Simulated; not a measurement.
PBE-D3(BJ) against PBE0-D3(BJ) for YBr3, multiplicity 1. Each level is taken at its own relaxed geometries (where no basis is named, def2-TZVP with def2 ECPs; DFT functionals carry a dispersion term only where D3 is named).

The structure compared is the lowest at PBE0-D3(BJ) among those that both levels reach and that pass the checks made (modes over 15 cm⁻¹, clear bonding, no singlet with degenerate open orbitals and, where defined, T1 under 0.022 for singlets or 0.03 for open shells and <S²> within 0.1 of the pure value). Its geometry at PBE0-D3(BJ):

```xyz
4

Y      0.0001     0.0000     0.0000
Br     2.5867     0.0000     0.0000
Br    -1.2934     2.2399     0.0000
Br    -1.2934    -2.2399     0.0000
```
Charge 0, spin multiplicity 1.

```json
[
 {"quantity": "mean Br–Y bond (Å)", "PBE-D3(BJ)": "2.596", "PBE0-D3(BJ)": "2.587", "PBE-D3(BJ) − PBE0-D3(BJ)": "+0.009"},
 {"quantity": "highest mode (cm⁻¹)", "PBE-D3(BJ)": "286", "PBE0-D3(BJ)": "293", "PBE-D3(BJ) − PBE0-D3(BJ)": "-8"},
 {"quantity": "harmonic zero-point energy (kcal/mol)", "PBE-D3(BJ)": "1.27", "PBE0-D3(BJ)": "1.32", "PBE-D3(BJ) − PBE0-D3(BJ)": "-0.04"}
]
```

The ab initio and DFT runs are restricted. Only some starts were tried; other isomers or loose complexes may lie lower. Modes are matched by rank, not by symmetry. 

PBE0-D3(BJ) is itself an approximate functional, so these are differences between two approximations. Differences are taken before rounding.
Like structures have the same bonds, angles within 12° and torsions within 30°; open shells and d-metal species must also agree within 0.045 Å and 12 % in the top mode, and such a diatomic may not be both longer by over 0.015 Å and stiffer by over 3 % at one level, to screen out the grossest mismatches of electronic state.
Bonds are judged by distance (1.2 times the sum of covalent radii, 1.32 for bridging hydrogen, 1.5 where pieces are held stiffly; atoms across a flat four-ring of two O, N, S or halogen bridges, and doubly bridged s-block atoms, are not joined).
